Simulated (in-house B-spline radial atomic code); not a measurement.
# Ionising Rn V (Rn4+) with different functionals

Computed with an all-electron radial atomic-structure program (B-spline basis): four-component Dirac-Coulomb Hamiltonian, Fermi nucleus of rms radius 5.6915 fm, spin-restricted, spherical fractional occupations for the functionals, and exact exchange of hybrids averaged over the configuration. The ionisation energy is the difference of two self-consistent energies, [Xe] 4f14 5d10 6s2 6p2 → [Xe] 4f14 5d10 6s2 6p1, without Breit or QED terms; ε is the level of the shell that loses the electron (mean over j). The electron is taken from both j subshells in proportion to 2j + 1, so the result is a j average, not the step between ground levels.

```
   method                    rung  ΔSCF (eV)  -ε(6p) (eV)
    B97-1           global hybrid      50.30        46.20
    B3LYP           global hybrid      50.56        46.36
    HSE06  range-separated hybrid      50.41        46.12
CAM-B3LYP  range-separated hybrid      50.62        48.12
```

Problem. Among the functionals, which spreads more, the ΔSCF values or the orbital energies?

Solution. The orbital energies: ΔSCF values span about 0.32 eV and the orbital energies 2.00 eV; here energy differences depend much less on the functional than eigenvalues do.

Problem. How do they compare with the NIST value?

Solution. NIST lists 53 eV ± 1.9 (tabulated theory, ground level to ground level). Errors run from -2.60 to -2.28 eV; all lie within about twice that uncertainty, so the table can't rank the methods.

Cost: 4 timed runs behind this took 3.5 to 12 s of wall time each, on one thread (processor not recorded).
